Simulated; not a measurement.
Cu(CNMe)(OMe) (C3H6CuNO). Total charge 0; singlet. Geometry r2SCAN-D4/def2-SVP; atoms count from 1.

```xyz
12

C    -0.4616    0.4306    0.8394
C    -1.5269    0.4182    3.1935
C     1.5464   -0.5994   -3.1632
Cu    0.2772    0.3853   -0.7667
N    -0.9470    0.4221    1.9128
O     1.0077    0.3891   -2.3684
H    -1.5989    1.4466    3.5805
H    -0.9131   -0.1778    3.8869
H    -2.5382   -0.0161    3.1534
H     2.3981   -1.1432   -2.6912
H     1.9451   -0.1737   -4.1107
H     0.8113   -1.3817   -3.4662
```

Another isomer (singlet) lies 0.50 eV lower at PBE0-D4/def2-TZVP; other spin states weren't run for this one.

Estimate the Mulliken populations from the PBE0/def2-TZVP orbitals of the program.


| atom | charge (e) | d electrons |
| --- | --- | --- |
| C1 | -0.18 | – |
| C2 | -0.27 | – |
| C3 | -0.12 | – |
| Cu4 | 0.24 | 9.68 |
| N5 | 0.03 | – |
| O6 | -0.46 | – |
| H7 | 0.17 | – |
| H8 | 0.17 | – |
| H9 | 0.17 | – |
| H10 | 0.08 | – |
| H11 | 0.09 | – |
| H12 | 0.08 | – |
Mulliken values depend strongly on the basis.

And the Mayer bond orders between heavy atoms (over 0.3)?

C1–Cu4 0.81 (1.77 Å); Cu4–O6 1.01 (1.76 Å); C1–N5 2.32 (1.18 Å); C2–N5 0.93 (1.41 Å); C3–O6 0.99 (1.38 Å).
